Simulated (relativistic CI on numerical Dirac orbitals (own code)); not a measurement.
**Energy levels of Cf⁺**

These numbers are calculated, not measured: Dirac-Coulomb-Breit CI, KLI orbitals optimised for each configuration, a model potential for QED, valence Slater integrals scaled by 0.85, P86 correlation energy added to each configuration (own radial code, finite nucleus).

Configurations in the expansion (outside the closed core [Rn]): 5f¹⁰7s, 5f¹⁰6d, 5f⁹7s6d, 5f¹⁰7p, 5f⁹7s², 5f¹¹, 5f¹⁰7d, 5f⁹7s7p, 5f¹⁰8s, 5f¹⁰9s, 5f⁹8s². Levels of other configurations are missing.

```
No.  Configuration  Term     J  E (cm⁻¹)   %  Landé g           jj configuration (%)
 41        5f⁹7s6d   ⁸I°  13/2   18181.0  24    1.248          5f7/2^3 7s 6d3/2 (33)
 42        5f⁹7s6d   ⁶H°  11/2   18290.0  16    1.247          5f7/2^3 7s 6d3/2 (21)
 43        5f⁹7s6d   ⁸I°  15/2   18311.2  37    1.292  5f5/2^5 5f7/2^4 7s 6d3/2 (44)
 44        5f⁹7s6d   ⁸P°   9/2   18406.3  31    1.488  5f5/2^5 5f7/2^4 7s 6d3/2 (43)
 45         5f¹⁰7s    ²L  15/2   18551.5  23    1.048        5f5/2^5 5f7/2^5 7s (69)
 46         5f⁹7s²   ⁶H°  11/2   18573.5  28    1.298           5f5/2^5 5f7/2^4 (38)
 47        5f⁹7s6d   ⁸H°   7/2   18858.2  24    1.305          5f7/2^3 7s 6d3/2 (34)
 48        5f⁹7s6d   ⁸F°   9/2   18938.8  28    1.428          5f7/2^3 7s 6d3/2 (35)
 49         5f¹⁰6d    ⁶K  19/2   19017.3  69    1.228             5f7/2^4 6d5/2 (45)
 50        5f⁹7s6d   ⁶G°  13/2   19414.4  36    1.305          5f7/2^3 7s 6d5/2 (35)
 51        5f⁹7s6d   ⁸H°   5/2   19567.0  18    1.203          5f7/2^3 7s 6d3/2 (43)
 52        5f⁹7s6d   ⁶F°  11/2   19706.9  15    1.304          5f7/2^3 7s 6d3/2 (44)
 53        5f⁹7s6d   ⁶H°  15/2   19830.7  32    1.273          5f7/2^3 7s 6d5/2 (39)
 54         5f¹⁰7s    ⁶S   5/2   19873.7  46    1.637        5f5/2^5 5f7/2^5 7s (66)
 55         5f⁹7s²   ⁶H°   9/2   19937.3  42    1.178           5f5/2^5 5f7/2^4 (56)
 56        5f⁹7s6d   ⁸D°  11/2   20047.8  24    1.364  5f5/2^5 5f7/2^4 7s 6d3/2 (30)
 57         5f⁹7s²   ⁴D°   3/2   20078.4  31    1.176                   5f7/2^3 (72)
 58         5f¹⁰7s    ⁶G  13/2   20127.4  33    1.279             5f7/2^4 6d3/2 (33)
 59         5f¹⁰6d    ⁶L  21/2   20143.5  76    1.213             5f7/2^4 6d5/2 (80)
 60         5f¹⁰7s    ⁴G  11/2   20349.7  36    1.203        5f5/2^5 5f7/2^5 7s (40)
 61        5f⁹7s6d   ⁶I°  17/2   20397.5  40    1.281  5f5/2^5 5f7/2^4 7s 6d5/2 (38)
 62        5f⁹7s6d   ⁶G°   9/2   20708.7  15    1.263  5f5/2^5 5f7/2^4 7s 6d3/2 (28)
 63         5f⁹7s²   ⁶F°   7/2   20812.6  54    1.286           5f5/2^5 5f7/2^4 (69)
 64        5f⁹7s6d   ⁸F°  13/2   20908.9  30    1.370  5f5/2^5 5f7/2^4 7s 6d3/2 (26)
 65         5f¹⁰7s    ⁴F   9/2   21023.7  24    1.244        5f5/2^5 5f7/2^5 7s (59)
 66         5f¹⁰7s    ⁶F   7/2   21146.9  35    1.268        5f5/2^5 5f7/2^5 7s (72)
 67         5f¹⁰7s    ⁴S   3/2   21170.9  45    1.500        5f5/2^5 5f7/2^5 7s (67)
 68        5f⁹7s6d   ⁸G°  11/2   21293.5  16    1.285  5f5/2^5 5f7/2^4 7s 6d3/2 (29)
 69         5f¹⁰6d    ⁴L  19/2   21499.1  54    1.141             5f7/2^4 6d3/2 (48)
 70         5f⁹7s²   ⁶H°   7/2   21581.6  46    0.973           5f5/2^5 5f7/2^4 (32)
 71        5f⁹7s6d   ⁸H°   5/2   21585.3  31    1.193  5f5/2^5 5f7/2^4 7s 6d3/2 (29)
 72         5f¹⁰7s    ⁶F   1/2   21624.8  46   -0.176        5f5/2^5 5f7/2^5 7s (89)
 73         5f¹⁰6d    ⁴K  17/2   21695.1  47    1.160             5f7/2^4 6d5/2 (45)
 74         5f¹⁰7s    ⁴F   7/2   21768.6  28    1.110        5f5/2^5 5f7/2^5 7s (69)
 75        5f⁹7s6d   ⁶G°  13/2   21869.0  30    1.316          5f7/2^3 7s 6d5/2 (35)
 76        5f⁹7s6d   ⁸H°   3/2   21905.1  54   -0.066  5f5/2^5 5f7/2^4 7s 6d3/2 (28)
 77         5f¹⁰7s    ⁴F   5/2   22015.7  45    1.140        5f5/2^5 5f7/2^5 7s (84)
 78        5f⁹7s6d   ⁶H°  15/2   22025.2  18    1.253  5f5/2^5 5f7/2^4 7s 6d5/2 (20)
 79        5f⁹7s6d   ⁶D°   1/2   22047.3  40    2.959          5f7/2^3 7s 6d3/2 (68)
 80        5f⁹7s6d   ⁸H°  17/2   22248.8  52    1.341          5f7/2^3 7s 6d5/2 (45)
 81        5f⁹7s6d   ⁶F°   7/2   22328.4  19    1.412  5f5/2^5 5f7/2^4 7s 6d3/2 (27)
 82        5f⁹7s6d   ⁴G°  11/2   22348.1  13    1.197          5f7/2^3 7s 6d3/2 (38)
 83         5f¹⁰7s    ⁴G  11/2   22350.9  29    1.305        5f5/2^5 5f7/2^5 7s (62)
 84        5f⁹7s6d   ⁶P°   7/2   22470.6  23    1.440  5f5/2^5 5f7/2^4 7s 6d3/2 (30)
 85        5f⁹7s6d   ⁶G°   9/2   22508.0  17    1.234          5f7/2^3 7s 6d3/2 (43)
```

Energies count from the lowest computed level; ° marks odd parity. Filled j subshells are mostly left out of the jj labels.

The mean weight of the leading LS term, summed over parents, in these 45 levels is 34 %, and that of the leading jj configuration (from the same eigenvectors) 46 %, so jj coupling describes them better and the LS labels are nominal.

For a near-neutral ion this model can misplace configurations by up to about 10,000 cm⁻¹ (more where the count of f electrons changes) and terms by 10 to 25 % of their spread. Rates follow the energies as ν³ (E1, M1) or ν⁵ (E2), so they and the lifetimes can be off by large factors. The fine structure of a lone outer electron comes out too small, for d and f at times inverted, and misplaced configurations move strength between like terms. 3 of the 13 excited levels that our extract of the measured tables holds in this range could be paired (the sources list more); they are missed by 4405 cm⁻¹ on average and 5324 at most, and levels without a partner can miss by more. Some levels of the ground configuration have no partner and can miss by 10 % or more.

LS names give the leading component of a level, which can be under half, so a name can repeat, a term be missing and a line seem to break the LS rules.

Time and hardware: the calculation behind this took 16 s (wall time) on one thread (processor not recorded).
